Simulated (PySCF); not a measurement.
AlCl$_{2}$ (SMILES [Cl][Al][Cl]), doublet, geometry from GFN2-xTB (such geometries of metal compounds can be far from the true shape) (the spin is typed, not shown lowest).

Here is a job for PySCF.
```python
from pyscf import gto, scf, dft

mol = gto.Mole()
mol.atom = '''
    Al    0.42790656   -0.01574826    0.46996358
    Cl    1.19006944    0.33144322   -1.40132717
    Cl   -1.51729210   -0.31940043    1.04194326
'''
mol.basis = '6-31g**'
mol.spin = 1
mol.verbose = 4
mol.build()

mf = dft.UKS(mol)
mf.xc = 'm062x'
mf.kernel()
mf.analyze()
```

Task: What does this run give for the HOMO energy, dipole moment, <S^2>?

Result: 
| Quantity | Value |
|---|---|
| HOMO energy | -7.13 eV |
| dipole moment | 1.09 D |
| <S^2> | 0.752 |

These values belong to the state on which the SCF converged, which isn't shown to be the lowest.
